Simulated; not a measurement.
Ac3+, configuration [Rn]. Method: Dirac Kohn-Sham, PBE, spin-unpolarised, spherical densities, finite nucleus; Fermi nuclear charge, rms radius 5.6697 fm; computed with a radial shooting solver on a logarithmic mesh with Libxc functionals.

Unscreened Slater integrals over Kohn-Sham orbitals (eV). Large and small components are both included.

integral,value
"F0(6p3/2,6p3/2)",12.337
"F2(6p3/2,6p3/2)",6.7898
"F0(6p3/2,6p1/2)",12.970
"G2(6p3/2,6p1/2)",6.8142
"F0(6p3/2,6s1/2)",13.523
"G1(6p3/2,6s1/2)",8.1600
"F0(6p3/2,5d5/2)",15.023
"F2(6p3/2,5d5/2)",4.9826
"G1(6p3/2,5d5/2)",1.5042
"G3(6p3/2,5d5/2)",1.4318
"F0(6p1/2,6p1/2)",13.767
"F0(6p1/2,6s1/2)",14.480
"G1(6p1/2,6s1/2)",9.9326
"F0(6p1/2,5d5/2)",16.495
"G3(6p1/2,5d5/2)",2.1531
"F0(6s1/2,6s1/2)",15.358
"F0(6s1/2,5d5/2)",18.005
"G2(6s1/2,5d5/2)",3.3911
"F0(5d5/2,5d5/2)",25.134
"F2(5d5/2,5d5/2)",13.321
"F4(5d5/2,5d5/2)",9.0442

Time and hardware: the run behind this took 0.09 s of wall time on one thread (processor not recorded).
